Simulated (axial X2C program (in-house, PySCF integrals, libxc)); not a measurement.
**Spin–orbit effects down a group: molecules with H, PBE0**

Calculated with an in-house all-electron X2C program for linear molecules (integrals from PySCF), spin-free (one-electron X2C) or two-component (2c: spin–orbit coupling with atomic mean-field Coulomb and Gaunt terms, which also bring small scalar terms), in Dyall basis sets with cores contracted in-house; open shells are unrestricted.

Basis sets: C dyall-v3z, Fl dyall-cv3z, Ge dyall-cv3z, H dyall-v3z, Pb dyall-cv3z, Si dyall-v3z, Sn dyall-cv3z.

```
molecule   spin-free state  Re (Å)  ωe (cm⁻¹)  De (eV)  2c state  Re 2c (Å)  ωe 2c (cm⁻¹)  De 2c (eV)
      CH  M_S = 1/2, Λ = 1   1.125     2846.8     3.49   Ω = 1/2      1.125        2846.6        3.49
     SiH  M_S = 1/2, Λ = 1   1.536     2015.8     3.01   Ω = 1/2      1.536        2015.2        3.02
     GeH  M_S = 1/2, Λ = 1   1.597     1885.8     2.80   Ω = 1/2      1.597        1882.8         n/a
     SnH  M_S = 1/2, Λ = 1   1.779     1713.4     2.57   Ω = 1/2      1.780        1705.7         n/a
     PbH  M_S = 1/2, Λ = 1   1.844     1611.4     2.41   Ω = 1/2      1.847        1556.5        1.77
     FlH  M_S = 1/2, Λ = 1   1.946     1496.2     2.26   Ω = 1/2      2.077         807.0        0.19
```

Each entry is the lowest single determinant of a limited PBE0 search at one distance. De goes to single-determinant-based atoms at the same level (for ions the charge split of lowest energy) and is withheld (n/a) where an atom does not fit its ground term or J level. Main or longest-lived isotopes. One determinant is a doubtful description, or other states lie close, for CH; these need not be ground states, and all values refer to the states named. Some light 2c atoms are not at their ground J level, so De misses part of their lowering (0.04 eV or less). The functionals have no current term, which raises determinants with orbital currents.

Run times: 12 timed runs behind this (inputs of 2 atoms) needed 0.72 to 10 s of wall time each (median 3.4 s), on one thread of various Arm Neoverse and Intel Xeon processors. The hosts were shared with other jobs, which can slow a run.
